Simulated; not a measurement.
Results of a calculation; reference values are marked as such.
Polarisability of the phosphorus ion P5+, [Ne], at imaginary frequency. Code: a radial shooting solver on a logarithmic mesh with Libxc functionals. Model: scalar-relativistic Kohn-Sham, exchange-only LDA, spin-unpolarised, spherical densities, finite nucleus; Fermi nuclear charge, rms radius 3.1889 fm. Response by self-consistent Sternheimer equations with the Hartree and adiabatic exchange-only LDA kernel, the relativistic mass of each level held fixed and spin-orbit coupling left out.

| w (hartree) | alpha1(iw) (bohr^3) | alpha2(iw) (bohr^5) |
|---|---|---|
| 0.00266 | 0.1113 | 0.05854 |
| 0.0143 | 0.1113 | 0.05854 |
| 0.0360 | 0.1113 | 0.05853 |
| 0.0697 | 0.1113 | 0.05853 |
| 0.118 | 0.1113 | 0.05852 |
| 0.186 | 0.1112 | 0.05850 |
| 0.280 | 0.1111 | 0.05845 |
| 0.413 | 0.1109 | 0.05834 |
| 0.605 | 0.1104 | 0.05812 |
| 0.892 | 0.1094 | 0.05765 |
| 1.35 | 0.1071 | 0.05657 |
| 2.12 | 0.1015 | 0.05396 |
| 3.59 | 0.08774 | 0.04739 |
| 6.94 | 0.05786 | 0.03239 |
| 17.5 | 0.01870 | 0.01080 |

Static values: alpha1 = 0.1113 bohr^3 (0.01650 angstrom^3; uncoupled 0.1239), alpha2 = 0.05854 bohr^5, alpha3 = 0.05034 bohr^7. C6 = 0.06814, C8 = 0.1853, triple-dipole C9 = 0.005535 atomic units. One-pole (London) frequency 4 C6 / (3 alpha1^2) = 7.331 hartree, against 7.261 for minus the highest occupied eigenvalue.

Run time: the calculation behind this took 0.12 s of wall time on one thread (processor not recorded).
